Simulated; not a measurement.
A geometry relaxed with CAM-B3LYP-D3(BJ)/def2-TZVPD, charge -1, multiplicity 1:

```xyz
10

C      2.2331    -0.0688    -0.1294
C      0.7800    -0.0184    -0.0459
C     -0.4232     0.0378     0.0216
Si    -2.3059     0.1559     0.1241
O     -2.9045     1.5848     0.0001
H      2.6668     0.9331    -0.0839
H      2.5641    -0.5278    -1.0642
H      2.6610    -0.6496     0.6915
H     -2.5641    -0.5921     1.4131
H     -2.7073    -0.8549    -0.9271
```

Write the SMILES and the bond lengths and angles.

`CC#C[SiH2][O-]`
Bond lengths (Å): C1–C2 1.456, C1–H6 1.093, C1–H7 1.093, C1–H8 1.093, C2–C3 1.206, C3–Si4 1.889, Si4–O5 1.554, Si4–H9 1.513, Si4–H10 1.512. Bond angles (°): C2–C1–H6 111.2, C2–C1–H7 111.5, C2–C1–H8 111.5, H6–C1–H7 107.5, H6–C1–H8 107.5, H7–C1–H8 107.5, C1–C2–C3 179.3, C2–C3–Si4 179.1, C3–Si4–O5 115.9, C3–Si4–H9 100.7, C3–Si4–H10 100.7, O5–Si4–H9 117.2, O5–Si4–H10 117.2, H9–Si4–H10 102.5.
